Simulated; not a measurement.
`SC1N[SiH2]1` + H–F → `FC1N[SiH2]1` + H₂S  (substitution at a C–S bond)

Program: an electronic-structure code. Geometries: PBE0-D4/def2-TZVP. ΔE: electronic, gas phase. CBS: MP2 limit from def2 TZ/QZ plus the TZ coupled-cluster correction, frozen cores. This one scheme is used for every species. DFT in def2-TZVPP. Each species was taken in one conformer, which may not be the lowest.

`SC1N[SiH2]1`:

Z-matrix (Å, degrees):
```
C
N 1 1.485
Si 1 1.838 2 61.4
S 1 1.782 2 119.8 3 -105.7
H 1 1.086 2 113.6 3 115.9
H 2 1.010 1 115.6 3 119.8
H 3 1.478 1 117.1 2 -109.2
H 3 1.477 1 123.8 2 97.7
H 4 1.348 1 97.5 2 -75.7
```

H–F:

Z-matrix (Å, degrees):
```
F
H 1 0.920
```

`FC1N[SiH2]1`:

Z-matrix (Å, degrees):
```
C
N 1 1.422
Si 1 1.850 2 61.2
F 1 1.380 2 114.9 3 116.1
H 1 1.091 2 118.4 3 -114.4
H 2 1.006 1 124.7 3 143.5
H 3 1.478 1 123.7 2 97.3
H 3 1.483 1 120.1 2 -105.1
```

H₂S:

Cartesian coordinates in Å:
```
S 0.498 0.331 -0.161
H -0.818 0.588 -0.129
H 0.320 -0.919 0.290
```

CCSD(T)/CBS gives +39.1 kJ/mol.

(1) Another level gave +7.8 kJ/mol. Which?
A. HF/def2-TZVPP
B. PBE-QIDH/def2-TZVPP
C. BLYP-D4/def2-TZVPP
D. CCSD/def2-TZVPP

Largest T1 diagnostic among the species: 0.013.

Answers

(1) A. HF/def2-TZVPP 7.8, CCSD/def2-TZVPP 28.7, BLYP-D4 21.1, PBE-QIDH 34.7 kJ/mol.

From r2SCAN to r2SCAN0 (25 % exact exchange), in def2-TZVPP and without D4, ΔE moves by +3.3 kJ/mol. The D4 term adds +9.7 kJ/mol with B3LYP and +5.1 kJ/mol with PBE0; it sums over pairs of atoms, weighted by their polarisabilities, and B3LYP, whose exchange is more repulsive, gets the larger term.

B3LYP here is the variant with VWN-RPA as its local correlation; programs differ in this.

CCSD(T)/CBS has its own doubt, a few kJ/mol and more with outer-core shells, so smaller differences from it don't rank the levels.

Wall times of runs on species here (2 to 9 atoms): BLYP-D4/def2-TZVPP single point (4 runs), 0.15 to 3.1 s each; PBE0-D4/def2-TZVPP single point (4 runs), 0.15 to 4 s each; PBE0-D4/def2-TZVP relaxation (4 runs), 0.6 to 71 s each; CCSD(T)/def2-TZVPP single point (4 runs), 0.25 to 93 s each; PBE0-D4/def2-TZVP vibrational analysis (4 runs), 1.2 s to 2.7 min each. They ran on 2 threads of Arm Neoverse V1 (where recorded). Some hosts were shared with other jobs. The program was a development build.
